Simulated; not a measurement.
The einsteinium ion Es24+, 75 electrons, occupied as [Xe] 4f14 5d7. Calculated with a radial shooting solver on a logarithmic mesh with Libxc functionals: Dirac Kohn-Sham, PBE, spin-unpolarised, spherical densities, finite nucleus; open shells fill j = l - 1/2 first; Fermi nuclear charge, rms radius 5.85 fm (estimated from 0.836 A^(1/3) + 0.57 fm).

Radial electron density D(r) = 4 pi r^2 rho(r):

```
   r/bohr * D(r) (the largest magnitude, 195, reaches the edge; | marks zero)
 0.002031 |                    *
 0.002327 |                       *
 0.002688 |                           *
 0.003079 |                              *
 0.003528 |                                 *
 0.004074 |                                    *
 0.004668 |                                       *
 0.005348 |                                          *
 0.006176 |                                           *
 0.007075 |                                            *
 0.008106 |                                            *
 0.009362 |                                           *
  0.01073 |                                          *
  0.01229 |                                        *
  0.01419 |                                       *
  0.01626 |                                      *
  0.01863 |                                       *
  0.02151 |                                         *
  0.02465 |                                             *
  0.02824 |                                                 *
  0.03261 |                                                     *
  0.03736 |                                                      *
   0.0428 |                                                     *
  0.04904 |                                                  *
  0.05664 |                                              *
  0.06489 |                                            *
  0.07434 |                                             *
  0.08585 |                                                 *
  0.09836 |                                                    *
   0.1127 |                                                     *
   0.1301 |                                                *
   0.1491 |                                        *
   0.1708 |                                   *
   0.1973 |                                  *
    0.226 |                                     *
    0.259 |                                       *
   0.2991 |                                    *
   0.3426 |                             *
   0.3925 |                    *
   0.4533 |              *
   0.5194 |            *
    0.595 |           *
   0.6872 |        *
   0.7873 |     *
    0.902 |  *
    1.033 |*
    1.193 *
    1.367 *
    1.567 *
    1.809 *
    2.073 *
```

D(r) has 4 maxima, at r = 0.00760, 0.0377, 0.107, 0.259 bohr, and minima at 0.0163, 0.0665, 0.187 bohr, inside which lie 2.12, 10.81, 30.17 electrons.

Cost: the calculation behind this needed 0.17 s on one thread (processor not recorded).
